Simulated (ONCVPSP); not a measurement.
# Building the ONCV potential for scandium (LDA (Perdew-Wang 92), scalar-relativistic).

scandium (Sc), optimised norm-conserving Vanderbilt (ONCV), made with ONCVPSP 4.0.1 (LDA (Perdew-Wang 92), scalar-relativistic). Core [Ar], reference 3d1 4s2. Waves: 4s: rc 2.70 bohr, ncon 4, nbas 7, qcut 2.5 1/bohr, 2 projectors, debl 3.1 Ha; p scattering state at 0.15 Ha: rc 2.25 bohr, ncon 4, nbas 7, qcut 3.2 1/bohr, 2 projectors, debl 2.5 Ha; 3d: rc 2.35 bohr, ncon 4, nbas 8, qcut 7.6 1/bohr, 2 projectors, debl 2.9 Ha. Local part: polynomial inside 1.75 bohr (lpopt 5, dvloc0 6 Ha). Core correction: Teter function, fcfact 1.75, rcfact 1.45.

All-electron outer shells of the reference configuration (LDA (PZ), scalar-relativistic, ld1.x):

| shell | level (eV) | outermost node (bohr) | outermost maximum (bohr) |
| --- | --- | --- | --- |
| 3p | -33.56 | 0.39 | 0.97 |
| 4s | -4.30 | 1.33 | 3.06 |
| 3d | -3.42 | – | 1.10 |

What the tests gave:

* Cutoffs needed: 19 Ha and 22 Ha (the cutoffs (Ha) at which the residual kinetic energy of the hardest occupied pseudo-wave falls to 1 and 0.1 mHa per electron)
* Ghost test: ghosts flagged at negative energy: p at -7.0 eV; GHOST(+) flagged for s at 110.4 eV; a true bound ghost makes a file unfit for plane-wave use
* Largest excitation error: -37 meV (all-electron minus pseudo) for 3d1 4s0 4p2, out of 4 test configurations
* rms error of d²Exc/dni dnj: 34.90 mHa without and 25.62 mHa with the model core

Generation and tests took about 4.3 s on one core of a shared server CPU.
